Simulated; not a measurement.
The same path of C2H6ClIn + H2 (12 atoms, charge 0, multiplicity 1) was run twice with different band settings. Lost on the way: In1–Cl2, H11–H12. Made: In1–H11, Cl2–H12.

The calculation used RKS PBE0-D4/def2-SVP.

Relaxed end points:

```xyz
12
Properties=species:S:1:pos:R:3
In 0.002 -0.183 -0.224
Cl -0.005 -0.745 2.104
C 2.010 -0.045 -0.970
H 2.422 -1.060 -1.071
H 2.047 0.457 -1.946
H 2.621 0.508 -0.243
C -2.002 -0.020 -0.974
H -2.540 -0.953 -0.757
H -2.508 0.802 -0.447
H -2.021 0.172 -2.055
H 0.081 2.551 0.618
H 0.063 2.116 1.246
```

```xyz
12
Properties=species:S:1:pos:R:3
In 0.021 0.791 -0.449
Cl 0.011 -0.082 2.503
C 1.935 0.027 -1.105
H 1.948 -1.071 -1.039
H 2.110 0.305 -2.156
H 2.754 0.433 -0.495
C -1.910 0.058 -1.095
H -2.154 -0.852 -0.523
H -2.697 0.803 -0.916
H -1.896 -0.205 -2.163
H 0.034 2.226 0.604
H 0.016 1.168 2.112
```

Common settings: movable images 5; climbing image yes; optimiser quadratic models (default); start path through a guess of the saddle point; force threshold 0.05 eV/Å; iteration limit 60; end points relaxed.

| run | spring |
| --- | --- |
| 1 | 5.0 eV/Å² |
| 2 | 0.1 eV/Å² |

(1) What does each run give, and how far can it be trusted?

## Answers

(1) Run 1: converged after 8 iterations, highest image 1.164 eV above the first end. A vibrational analysis at the climbing image gives one clearly imaginary mode, 453i cm⁻¹: a first-order saddle point.
Run 2: converged after 12 iterations, highest image 1.161 eV above the first end. The order of the point at the top wasn't checked.
The orbitals stay closed-shell, which can raise the energy where a bond breaks towards radicals; this wasn't checked here.

Wall-clock times: PBE0-D4/def2-SVP relaxation (2 runs, 12 atoms), 16 to 24 s each; PBE0-D4/def2-SVP vibrational analysis, 97 s; PBE0-D4/def2-SVP path search (2 runs, 12 atoms), 89 s to 2.1 min each. They ran on 4 threads of Arm Neoverse V1. Launch command: `dft run input.yaml --threads 4 --pin off --max-ram 5120MiB --backend cpu --events-out ev --progress --plain --runs-dir out`. Each time covers all that its run computed. The hosts were shared with other jobs. The program was a development build.
